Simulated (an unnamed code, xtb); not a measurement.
**C2H6ClFSn: 7 structures ranked**

7 gas-phase structures of C2H6ClFSn, found in a search over its isomers (lower ones may exist). Each was relaxed with GFN2-xTB; where two conformers were screened, the lower at r2SCAN-D4/def2-SVP is listed:

A. `C[CH2][Sn@H]([F])[Cl]`, a singlet
B. `FC[CH2][SnH2][Cl]`, a singlet
C. `[CH3][Sn@H]([Cl])[CH2]F`, a singlet
D. `[F][SnH2][CH2]CCl`, a singlet
E. `C[C@H](Cl)[SnH2][F]`, a singlet
F. `[CH3][Sn]([CH3])([F])[Cl]`, a singlet
G. `C[C@H](F)[SnH2][Cl]`, a singlet

Problem. Make a reasoned guess at their ranking by r2SCAN-D4/def2-SVP single-point energy.

Solution. Calculated order at r2SCAN-D4/def2-SVP: F (0.0), A (9.1), B (37.5), C (40.8), G (41.6), D (46.5), E (48.9) kcal/mol. Less than 1 kcal/mol parts C and G, so the order within that pair means little.

Energies above the lowest of each column, in kcal/mol; the last columns are at PBE0-D3(BJ)/def2-SVP geometries and were run for some of them only (a dash: not run or not comparable):

```json
{"structure": "F", "GFN2-xTB": "5.4", "HF/STO-3G": "0.0", "r2SCAN-D4/def2-SVP": "0.0", "PBE0-D3(BJ)/def2-SVP": "0.0", "CCSD(T)/def2-SVP + ΔMP2/def2-TZVPP": "0.0"}
{"structure": "A", "GFN2-xTB": "0.0", "HF/STO-3G": "14.5", "r2SCAN-D4/def2-SVP": "9.1", "PBE0-D3(BJ)/def2-SVP": "8.7", "CCSD(T)/def2-SVP + ΔMP2/def2-TZVPP": "11.7"}
{"structure": "B", "GFN2-xTB": "22.8", "HF/STO-3G": "13.9", "r2SCAN-D4/def2-SVP": "37.5", "PBE0-D3(BJ)/def2-SVP": "–", "CCSD(T)/def2-SVP + ΔMP2/def2-TZVPP": "–"}
{"structure": "C", "GFN2-xTB": "33.7", "HF/STO-3G": "11.7", "r2SCAN-D4/def2-SVP": "40.8", "PBE0-D3(BJ)/def2-SVP": "–", "CCSD(T)/def2-SVP + ΔMP2/def2-TZVPP": "–"}
{"structure": "G", "GFN2-xTB": "24.2", "HF/STO-3G": "20.3", "r2SCAN-D4/def2-SVP": "41.6", "PBE0-D3(BJ)/def2-SVP": "–", "CCSD(T)/def2-SVP + ΔMP2/def2-TZVPP": "–"}
{"structure": "D", "GFN2-xTB": "31.9", "HF/STO-3G": "61.4", "r2SCAN-D4/def2-SVP": "46.5", "PBE0-D3(BJ)/def2-SVP": "–", "CCSD(T)/def2-SVP + ΔMP2/def2-TZVPP": "–"}
{"structure": "E", "GFN2-xTB": "32.4", "HF/STO-3G": "66.6", "r2SCAN-D4/def2-SVP": "48.9", "PBE0-D3(BJ)/def2-SVP": "–", "CCSD(T)/def2-SVP + ΔMP2/def2-TZVPP": "–"}
```

CCSD(T)/def2-SVP + ΔMP2/def2-TZVPP puts F lowest of those it was run on; GFN2-xTB picks A. Some further structures that were screened fall inside this span and aren't listed. Flexible structures stand in one conformer each, not always the lowest. Frequencies (PBE0-D3(BJ)/def2-SVP) were run for A, F alone. The ΔMP2 step shifts differences by up to 3.7 kcal/mol, which makes them less sure. Atoms past krypton carry core potentials in the def2 sets, without spin–orbit terms. ΔMP2 is the change of the MP2 energy from the smaller to the larger basis.

Over these structures GFN2-xTB departs from r2SCAN-D4/def2-SVP by 6.0 kcal/mol on average once a common shift is removed. The r2SCAN-D4/def2-SVP energy: about 1.8 s on a shared host (unnamed code, xtb 6.7.1).

Hardware used for the timed runs behind this: 2 threads of Intel Xeon Platinum 8375C (Ice Lake). The machines were shared, and the unnamed code was a development build.
